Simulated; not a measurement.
Reactions of Cl₃H₂NSi, SMILES `N[Si](Cl)(Cl)Cl`.

Program: an electronic-structure code. Geometries: PBE0-D4/def2-TZVP. ΔE: electronic, gas phase. CCSD(T)/CBS is the MP2 limit (def2-TZVPP, def2-QZVPP) plus CCSD(T) − MP2 in def2-TZVPP, frozen cores. This one scheme is used for every species. def2 core potentials past Kr. For Ga, Ge, In outer-core shells are correlated without core-valence functions, which leaves a few kJ/mol of doubt a bond. Scalar relativity is left out up to krypton. One conformer a species, not always the lowest.

(1) Order these by ΔE at CCSD(T)/CBS, lowest first. (Best estimate.)
A. `N[Si](Cl)(Cl)Cl` + `CC(C)[NH][InH][Cl]` → `N[SiH](Cl)Cl` + `CC(C)[NH][In]([Cl])[Cl]`
B. `N[Si](Cl)(Cl)Cl` + `[F][Ga]([SH])[Cl]` → `S[Si](Cl)(Cl)Cl` + `[NH2][Ga]([F])[Cl]`
C. `N[Si](Cl)(Cl)Cl` + `CC(Cl)[SiH2]N` → `N[SiH2][Si](N)(Cl)Cl` + `CC(Cl)Cl`
D. `N[Si](Cl)(Cl)Cl` + `C=COC(C)F` → `C=CO[Si](Cl)(Cl)Cl` + `CC(N)F`
E. `N[Si](Cl)(Cl)Cl` + `C[O][Ge][NH2]` → `N[Si](N)(Cl)Cl` + `C[O][Ge][Cl]`
F. `N[Si](Cl)(Cl)Cl` + `N=C[SiH](N)F` → `N[SiH](F)[Si](N)(Cl)Cl` + `N=CCl`

Largest T1 diagnostic: 0.015, for `C[O][Ge][Cl]`.

## Answers

(1) E (-0.49 eV), D (-0.38 eV), A (-0.12 eV), B (+0.58 eV), F (+1.43 eV), C (+1.66 eV).

Wall times of runs on species here: PBE0-D4/def2-TZVP vibrational analysis (14 runs), 28 s to 4.5 min each. They ran on 2 to 4 threads of various AMD EPYC, Arm Neoverse and Intel Xeon processors (where recorded), plus one NVIDIA H100 GPU for one of the runs. Some shared hosts and GPUs; development build.
